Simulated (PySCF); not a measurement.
Isomers of C4H13NSi2. Theory: PBE0-D3(BJ)/def2-SVP geometry optimisation, gas phase in PySCF 2.14.0. One conformer each; no zero-point energy, no entropy. No frequencies were run at this level. Point groups hold within 0.08 Å.

**Question.** Order them by energy at this level, lowest first, and give relative energies in kJ/mol.
A. `[SiH3:1][NH:2][SiH2:3][CH:4]1[CH2:5][CH2:6][CH2:7]1` with Si1–N2–Si3–C4 -16°, N2–Si3–C4–C5 71°, Si3–C4–C5–C6 99°, C4–C5–C6–C7 17°, C5–C6–C7–C4 -17°, Si3–C4–C7–C6 -100°
B. `[SiH3:1][SiH2:2][N:3]1[CH2:4][CH2:5][CH2:6][CH2:7]1` with Si1–Si2–N3–C4 164°, Si2–N3–C4–C5 -159°, N3–C4–C5–C6 -23°, C4–C5–C6–C7 -1°, C5–C6–C7–N3 24°

**Answer.** A (0.0), B (24.3).

As drawn, the lower has a four-membered ring, an N–H bond and an Si–C bond, which the higher lacks; the higher has an Si–Si bond, which the lower lacks.

| SMILES | E (Eh) | E rel (kJ/mol) | dipole (D) | point group | A, B, C (MHz) |
| --- | --- | --- | --- | --- | --- |
| [SiH3]N[SiH2]C1CCC1 | -793.17563 | 0.0 | 0.17 | C1 | 3139, 1045, 863.4 |
| [SiH3][SiH2]N1CCCC1 | -793.16636 | 24.3 | 1.35 | C1 | 3489, 960.8, 815.9 |

**Question.** How do the relative energies change in single points at PBE0/pcSseg-1 (no added dispersion term) on the same geometries?

**Answer.** 
```
             SMILES  PBE0-D3(BJ)/def2-SVP (kJ/mol)  PBE0/pcSseg-1 (kJ/mol)  shift
[SiH3]N[SiH2]C1CCC1                            0.0                     0.0    0.0
[SiH3][SiH2]N1CCCC1                           24.3                    24.9   +0.6
```

Each column counts from its own lowest isomer. The order is unchanged; the largest shift is 0.6 kJ/mol.

Wall times with 20 atoms in the input: PBE0/pcSseg-1 NMR shielding (2 runs), 30 to 31 s each; PBE0-D3(BJ)/def2-SVP geometry optimisation (2 runs), 2.5 to 5.1 min each. They ran on one thread of Arm Neoverse V2 (where recorded). Each time covers all that its run computed. Some hosts were shared with other jobs.
